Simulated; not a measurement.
Reactions of CH₄ClIn, SMILES `[CH3][InH][Cl]`.

Calculated with an electronic-structure code (gas phase, PBE0-D4/def2-TZVP geometries, no zero-point term in ΔE). CBS: MP2 limit from def2 TZ/QZ plus the TZ coupled-cluster correction, frozen cores. This one scheme is used for every species. DFT in def2-TZVPP. Elements past krypton have def2 core potentials. For Br, Ga, Ge, I, In, Sn outer-core shells are correlated without core-valence functions, which leaves a few kJ/mol of doubt a bond. Scalar relativity is left out up to krypton. One conformer a species, not always the lowest. Close contacts that the SMILES don't draw, and that count in the energies: Br···B 2.47 Å in `CBCBr`; Br···In 3.07 Å in `[CH3][InH][CH2]Br`; H···Si 1.61 Å in `N[Si@H]1O[Si@@H]1[SiH3]`.

```tsv
reaction	ωB97X-V (eV)	MP2/CBS(def2) (eV)	CCSD(T)/CBS(def2) (eV)
`[CH3][InH][Cl]` + `[Br][Ge][Br]` → `[CH3][In]([Cl])[Br]` + `[GeH][Br]`	0.05	0.07	0.04
`[CH3][InH][Cl]` + `O=C=[N][Sn]([F])([F])[F]` → `O=C=[N][InH][Cl]` + `[CH3][Sn]([F])([F])[F]`	-0.67	-0.69	-0.68
`[CH3][InH][Cl]` + `CBCBr` → `[CH3][InH][CH2]Br` + `CBCl`	0.71	0.67	0.68
`[CH3][InH][Cl]` + H–F → `[F][InH][Cl]` + CH₄	-0.89	-0.72	-0.77
`[CH3][InH][Cl]` + `O[CH2][GaH2]` → `[CH3][InH][CH2]O` + `[Cl][GaH2]`	0.19	0.21	0.20
`[CH3][InH][Cl]` + `[CH3][Ge]([CH3])([CH3])[Br]` → `[CH3][InH][Br]` + `[CH3][Ge]([CH3])([CH3])[Cl]`	-0.09	-0.08	-0.09
`[CH3][InH][Cl]` + `N[Si@H]1O[Si@@H]1[SiH3]` → `[CH3][In]([NH2])[Cl]` + `[SiH3][SiH]1O[SiH2]1`	0.14	0.06	0.15
`[CH3][InH][Cl]` + `CO[SiH](N)Cl` → `CN[SiH](Cl)OC` + `[Cl][InH2]`	0.64	0.84	0.75
`[CH3][InH][Cl]` + `[Cl][Ga]([Cl])[I]` → `[CH3][In]([Cl])[I]` + `[Cl][GaH][Cl]`	-0.30	-0.37	-0.35
`[CH3][InH][Cl]` + `[NH2][Ge]([Cl])([Cl])[Cl]` → `[Cl][InH][Cl]` + `[CH3][Ge]([NH2])([Cl])[Cl]`	-0.61	-0.60	-0.63
```

Largest T1 diagnostic: 0.016, for `O=C=[N][Sn]([F])([F])[F]`.

Wall times of runs on species here (2 to 14 atoms): PBE0-D4/def2-TZVPP single point (31 runs), 0.15 to 13 s each on 2 to 4 threads, plus one NVIDIA H100 GPU for 3 of the runs; PBE0-D4/def2-TZVP vibrational analysis (26 runs), 1.2 s to 4 min each on 2 to 4 threads, plus one NVIDIA H100 GPU for 2 of the runs. They ran on various AMD EPYC, Arm Neoverse and Intel Xeon processors (where recorded). Some hosts and some GPUs were shared, and the program was a development build.
